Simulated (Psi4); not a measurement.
C4H7 (SMILES [CH]=C(C)C), doublet (typed; the unrestricted solution is spin-contaminated), geometry from GFN2-xTB.

The Psi4 input:
```
memory 2 GB

molecule mol {
0 2
C    -0.583258    1.373173    0.146111
C    -0.059427    0.196428    0.020727
C     1.426492   -0.044548   -0.014924
C    -0.885523   -1.076578   -0.104837
H    -1.544923    1.825355    0.199792
H     1.971176    0.890456    0.077750
H     1.716692   -0.705331    0.801046
H     1.704003   -0.524102   -0.952833
H    -1.948959   -0.856828   -0.074436
H    -0.650208   -1.569295   -1.046637
H    -0.637479   -1.751104    0.712854
}

set {
  basis sto-3g
  reference uhf
  freeze_core true
  mp2_type conv
  scf_type pk
  puream true
  d_convergence 1e-8
}

energy('ccsd(t)')
print_variables()
```

### Question
What is the computed MP2 correlation energy (CCSD(T)/STO-3G (Psi4))?

### Answer
-0.1807 Eh

### Question
What is the computed number of basis functions (CCSD(T)/STO-3G)?

### Answer
27

### Question
What total energy does CCSD(T)/STO-3G give?

### Answer
-153.8601 Eh

### Question
What SCF-reference <S^2> does CCSD(T)/STO-3G give?

### Answer
1.080

### Question
Give the coupled-cluster correlation energy (without the perturbative part) at the level CCSD(T)/STO-3G.

### Answer
-0.2585 Eh

These values belong to the state on which the SCF converged, which isn't shown to be the lowest.
